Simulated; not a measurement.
Input:
A basis named .json is the Basis Set Exchange file of that set.

Input:
```yaml
crystal:
  periodic: [false, false, false]
  atoms:
    - {symbol: O, position_ang: [-0.72576827, -1.24571506, -0.07855872]}
    - {symbol: S, position_ang: [-0.02068496, 0.02563040, 0.22553294]}
    - {symbol: O, position_ang: [-0.67627828, 1.22533825, -0.35483931]}
    - {symbol: O, position_ang: [1.44341647, -0.03088397, -0.01766786]}
basis:
  gaussian:
    orbitals: aug-cc-pV_T+d_Z.json
    fitting: {mean_field: def2-universal-jkfit, correlation: aug-cc-pVTZ-RIFIT.json}
total_charge: -1
magnetization: {spin_polarized: true, initial_magnetization: 1}
correlation: {method: mp2, electrons: outside_noble_gas}
```

Task: Predict the final energy.

Result: -623.15458 Eh (RI-MP2/aug-cc-pV(T+d)Z). The basis has 193 functions.
